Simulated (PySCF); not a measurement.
Order these species by their calculated properties.

Each SMILES stands for a single optimised conformer of the isolated species, non-relativistic unless stated; the electronic structure was computed with PySCF and density fitting.

Dipoles, sizes and rotational constants follow the conformer. The torsions of the flexible species, by atom-mapped SMILES:
- `[NH2:1][c:2]1[cH:3][o:4][c:5]2[cH:6][n:7][cH:8][cH:9][c:10]12`: H–N1–C2–C3 -154°, H–N1–C2–C3 -22°
- `[CH3:1][CH2:2]/[CH:3]=[N:4]/[N:5]([CH2:6][CH3:7])[CH:8]1[CH2:9][CH2:10]1`: C1–C2–C3–N4 116°, C3–N4–N5–C6 -11°, N4–N5–C6–C7 -77°, N4–N5–C8–C9 58°
- `[CH3:1][C:2]([CH3:3])([SiH3:4])[CH2:5][SiH2:6][SiH3:7]`: C1–C2–C5–Si6 -57°, C2–C5–Si6–Si7 -133°
- `[CH3:1][CH2:2][c:3]1[s:4][n:5][cH:6][c:7]1[O:8][CH3:9]`: C1–C2–C3–S4 93°, C6–C7–O8–C9 1°
- `[CH3:1][SiH2:2][CH2:3][C@@H:4]([SiH3:5])[CH2:6][SiH3:7]`: C1–Si2–C3–C4 165°, Si2–C3–C4–Si5 64°, C3–C4–C6–Si7 63°
- `[CH3:1]/[CH:2]=[N:3]/[N:4]=[C:5](/[CH3:6])[C:7]([CH3:8])([CH3:9])[CH3:10]`: C2–N3–N4–C5 107°, N4–C5–C7–C8 123°

The conformers of `N#C[C@@H]1CCC[S@](=O)C1`, `C[C@H]1C=NN(C(C)(C)C)C1`, `CC[C@]1(C(Cl)Cl)CO[SiH2]O1`, `C=CN(C)N(C=C)CCC`, `CC(=S)C[C+]1CCCC1` and `C=CCNN1CCCCC1` aren't listed.

Task: Rank by dipole moment, highest first (PBE0/pcSseg-1 at GFN2-xTB geometries).
A. `C(/CC)=N\N(C1CC1)CC`
B. `NC1=COC2=C1C=CN=C2`
C. `CC(C)([SiH3])C[SiH2][SiH3]`
D. `CCc1sncc1OC`

Result: B (4.18 D), D (2.65 D), A (1.67 D), C (0.54 D).

Task: By how much do the two ends of that ranking differ?

Result: By 3.64 D, between `Nc1coc2cnccc12` and `CC(C)([SiH3])C[SiH2][SiH3]`.

Task: Rank by HOMO energy, lowest first (PBE0/pcSseg-1 at GFN2-xTB geometries).
A. `C[SiH2]C[C@@H]([SiH3])C[SiH3]`
B. `O=[S@]1CCC[C@@H](C#N)C1`
C. `C[C@H]1C=NN(C(C)(C)C)C1`
D. `Nc1coc2cnccc12`

Result: A (-7.81 eV), B (-7.02 eV), D (-6.12 eV), C (-5.54 eV).

Task: Rank by smallest rotational constant, highest first (GFN2-xTB).
A. `CC(C)([SiH3])C[SiH2][SiH3]`
B. `C/C=N/N=C(/C)C(C)(C)C`
C. `CCc1sncc1OC`
D. `n1ccc2c(occ2N)c1`
E. `CC/C=N/N(CC)C1CC1`

Result: D (0.884 GHz), C (0.810 GHz), B (0.682 GHz), E (0.629 GHz), A (0.576 GHz).

Task: Rank by HOMO–LUMO gap, lowest first (PBE0/pcSseg-1 at GFN2-xTB geometries).
A. `CCc1sncc1OC`
B. `CC(=S)C[C+]1CCCC1`
C. `C=CCNN1CCCCC1`
D. `CC[C@@]1(C(Cl)Cl)O[SiH2]OC1`
E. `C=CN(C)N(C=C)CCC`
F. `N(=C(\C)C(C)(C)C)/N=C/C`

Result: B (3.79 eV), A (5.82 eV), F (6.31 eV), E (6.61 eV), C (6.86 eV), D (8.26 eV).

Task: Give the two extremes of that set in kcal/mol.

Result: `CC(=S)C[C+]1CCCC1`: 87 kcal/mol; `CC[C@]1(C(Cl)Cl)CO[SiH2]O1`: 190 kcal/mol.

Cost: 12 timed runs behind this (PBE0/pcSseg-1 NMR shielding; inputs of 16 to 26 atoms) needed 24 s to 2.7 min of wall time each (median 80 s), on one thread of various Arm Neoverse and Intel Xeon processors (where recorded). Some hosts were shared with other jobs, which can slow a run.
